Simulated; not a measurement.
Energy profile

The step: C₂H₈Si (C[SiH2]C) + HF + HF → CH₅FSi ([CH3][SiH2][F]) + CH₄ + HF; bonds formed: Si1–F7, C2–H8, H6–F9; bonds broken: Si1–C2, H6–F7, H8–F9 (atoms numbered as in the saddle structure below).

```csv
atom,x (Å),y (Å),z (Å)
Si1,-0.6845,0.3213,-0.5256
C2,0.4209,-1.4450,-0.7425
H3,-1.8926,-0.5517,-0.6780
H4,-0.6542,1.0963,-1.7813
C5,-0.9689,1.1629,1.1043
H6,1.6496,0.5944,0.3898
F7,1.3222,1.1702,-0.4667
H8,0.8439,-0.8323,0.2867
F9,1.6611,-0.3044,1.1835
H10,1.4708,-1.7502,-0.8252
H11,-0.2099,-2.2847,-0.4702
H12,0.2064,-1.1454,-1.7780
H13,-1.9991,1.5329,1.0944
H14,-0.2852,1.9892,1.2856
H15,-0.8807,0.4466,1.9234
```

Electronic energies by CCSD(T) at an estimated basis limit (MP2 extrapolated from triple and quadruple zeta, plus CCSD(T) − MP2 in triple zeta), on PBE0-D4/def2-TZVP structures; C₂H₁₀F₂Si, singlet; no counterpoise correction. Basis: def2-TZVPP and def2-QZVPP; cores frozen in the correlated methods. Extrapolation: Hartree–Fock as exp(−7.88 √X), correlation as X^−2.97.

**Question.** Give the profile in kcal/mol, counted from the separated reactants. (To be estimated.)

**Answer.** By the calculation:
| point | kcal/mol |
| --- | --- |
| separated: C₂H₈Si (linked as [CH3][SiH2][CH3]; Si1, C2, H3, H4, C5, H10, H11, H12, H13, H14, H15; singlet) + HF (H6, F7; singlet) + HF (H8, F9; singlet) | 0.00 |
| start structure | -7.75 |
| saddle | 35.16 |
| end structure | -40.96 |
| separated: CH₅FSi (linked as [CH3][SiH2][F]; Si1, H3, H4, C5, F7, H13, H14, H15; singlet) + CH₄ (C2, H8, H10, H11, H12; singlet) + HF (H6, F9; singlet) | -33.98 |

No T1 diagnostic of these runs exceeds 0.012.

For scale, one of the runs: CCSD(T)/def2-TZVPP, 306 basis functions, launched by `dft run in.yaml --threads 8 --pin off --events-out ev --progress --plain --max-ram 19148MiB`. The run took 4.4 min on 8 CPU threads of an Intel Xeon (shared host), with 11 GiB of host memory at its peak.
